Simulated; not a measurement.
Reactions of C3H5NS (`C#CSCN`).

Gas-phase electronic energies from the program, PBE0-D4/def2-TZVP geometries. CCSD(T)/CBS adds triple-zeta CCSD(T) − MP2 to the extrapolated MP2 energy (def2 sets, frozen cores). This one scheme is used for every species, atoms too. Functionals use def2-TZVPP. No spin–orbit coupling; open shells (•) take unrestricted orbitals. Spin–orbit coupling would lower the free atoms: a little for C, S. Elements past krypton have def2 core potentials. For Se, Te outer-core shells are correlated without core-valence functions, so the limit isn't a true one: a few kJ/mol of doubt a bond, and 10 to 20 or more in all where bonds break to atoms. Scalar relativity is left out up to krypton. Each species was taken in one conformer, which may not be the lowest.

```csv
reaction,r2SCAN-D4 (kcal/mol),MP2/CBS(def2) (kcal/mol),CCSD(T)/CBS(def2) (kcal/mol)
`C#CSCN` → `CC1=NCS1`,-25.9,-23.2,-24.0
`C#CSCN` + H–F → `NCF` + `C#CS`,5.4,10.4,7.3
`C#CSCN` + `COC(=O)O` → `C#COC(=O)OC` + `NCS`,29.6,30.5,28.1
`C#CSCN` + H₂O → `C#CSCO` + NH₃,5.4,7.2,6.2
`C#CSCN` + H₂ → `C#CSC` + NH₃,-17.2,-18.5,-19.2
`C#CSCN` + H₂Te → `C#C[TeH]` + `NCS`,8.2,3.6,3.2
`C#CSCN` → 3 C• + 5 H• + N• + S•,930.9,949.5,926.7
`C#CSCN` + `OC=[Se]` → `NCOC=[Se]` + `C#CS`,1.1,1.8,0.5
```

Largest T1 diagnostic: 0.017, for `OC=[Se]`.

Wall times of runs on species here (2 to 11 atoms): PBE0-D4/def2-TZVPP single point (17 runs), 0.05 to 4 s each; PBE0-D4/def2-TZVP vibrational analysis (16 runs), 0.15 s to 3.2 min each. They ran on 2 to 4 threads of various AMD EPYC, Arm Neoverse and Intel Xeon processors (where recorded). Some hosts were shared, and the program was a development build.
